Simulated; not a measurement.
Coulomb parameter of the 5f shell of the neptunium ion Np3+ in the model configuration [Rn] 5f2 7p2, as a second difference U = [E(n + 1) + E(n - 1) - 2 E(n)] / (1)^2 with all orbitals relaxed. "Bare": the charge of the atom changes with n. "Screened": the 7p shell takes up the change at fixed total charge, which measures U(5f,5f) + U(7p,7p) - 2 U(5f,7p). Method: Dirac Kohn-Sham, PBE, spin-unpolarised, spherical densities, finite nucleus; open shells are shared between the two j in proportion to 2j + 1; Fermi nuclear charge, rms radius 5.7436 fm; computed with a radial shooting solver on a logarithmic mesh with Libxc functionals.

start: configuration [Rn] 5f2 7p2; E - E(n) (eV) 0.000
bare +1: configuration [Rn] 5f3 7p2; E - E(n) (eV) -33.568
bare -1: configuration [Rn] 5f1 7p2; E - E(n) (eV) 48.339
screened +1: configuration [Rn] 5f3 7p1; E - E(n) (eV) -17.686
screened -1: configuration [Rn] 5f1 7p3; E - E(n) (eV) 23.184

U(bare) = 14.771 eV, U(screened by 7p) = 5.498 eV.

Timing: 5 timed runs behind this took 0.15 to 0.16 s of wall time each (median 0.16 s), on one thread (processor not recorded).
